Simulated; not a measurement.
Q: Coulomb parameter of the 4f shell of the thulium ion Tm+ in the model configuration [Xe] 4f11.5 6s1 6p1.5, as a second difference U = [E(n + 0.5) + E(n - 0.5) - 2 E(n)] / (0.5)^2 with all orbitals relaxed. "Bare": the charge of the atom changes with n. "Screened": the 6p shell takes up the change at fixed total charge, which measures U(4f,4f) + U(6p,6p) - 2 U(4f,6p). All-electron calculation, scalar-relativistic Kohn-Sham, PBE, spin-unpolarised, spherical densities, point nucleus. Program: a radial shooting solver on a logarithmic mesh with Libxc functionals. Estimate both.

A: U(bare) = 17.950 eV, U(screened by 6p) = 10.037 eV, against the Slater integral F0(4f,4f) = 34.592 eV with frozen orbitals.

Run times: 5 timed runs behind this took 0.18 to 0.19 s of wall time each (median 0.19 s), on one thread (processor not recorded).
